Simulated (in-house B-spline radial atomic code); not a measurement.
Ionisation energies along the 47-electron series, configuration 1s2 2s2 2p6 3s2 3p6 3d10 4s2 4p6 4d10 4f5/2(1), as differences of self-consistent energies. Dirac energy differences include first-order Breit, QED and recoil terms. NIST's values go from ground level to ground level; the uncertainty of those that are theory runs from under 0.1 % in few-electron ions to several per cent in heavy many-electron ones. Computed with a B-spline radial code for spherical atoms: Dirac-Hartree-Fock, jj configuration that fills j = l - 1/2 first, finite nuclei.

For ions that NIST doesn't list, the configuration is carried over from the isoelectronic series.

| ion | configuration after | ionisation energy (eV) | IE/(q+1)² (eV) | -ε less Coulomb ΔSCF (eV) | Breit and QED recoil part (eV) |
| --- | --- | --- | --- | --- | --- |
| Mt62+ | [Kr] 4d10 | 3992.1 | 1.0058 | 2.3468 | -1.5885 |
| Ds63+ | [Kr] 4d10 | 4112.4 | 1.004 | 2.351 | -1.6776 |
| Rg64+ | [Kr] 4d10 | 4234.3 | 1.0022 | 2.355 | -1.7696 |
| Cn65+ | [Kr] 4d10 | 4358.1 | 1.0005 | 2.3589 | -1.8649 |
| Fl67+ | [Kr] 4d10 | 4610.8 | 0.99714 | 2.3659 | -2.0653 |
| Mc68+ | [Kr] 4d10 | ? | ? | ? | ? |
| Lv69+ | [Kr] 4d10 | 4870.5 | 0.99398 | 2.3721 | -2.2795 |
| Ts70+ | [Kr] 4d10 | ? | ? | ? | ? |
| Og71+ | [Kr] 4d10 | 5137.2 | 0.99098 | 2.3776 | -2.5084 |

Q: Fill in the row of Mc68+.

A: ionisation energy (eV): 4739.8; IE/(q+1)² (eV): 0.99554; -ε less Coulomb ΔSCF (eV): 2.3691; Breit and QED recoil part (eV): -2.1706.

Q: Fill in the row of Ts70+.

A: ionisation energy (eV): 5003.0; IE/(q+1)² (eV): 0.99246; -ε less Coulomb ΔSCF (eV): 2.3749; Breit and QED recoil part (eV): -2.392.

Cost: 18 timed runs behind this took 0.43 to 1 s of wall time each (median 0.66 s), on one thread (processor not recorded).
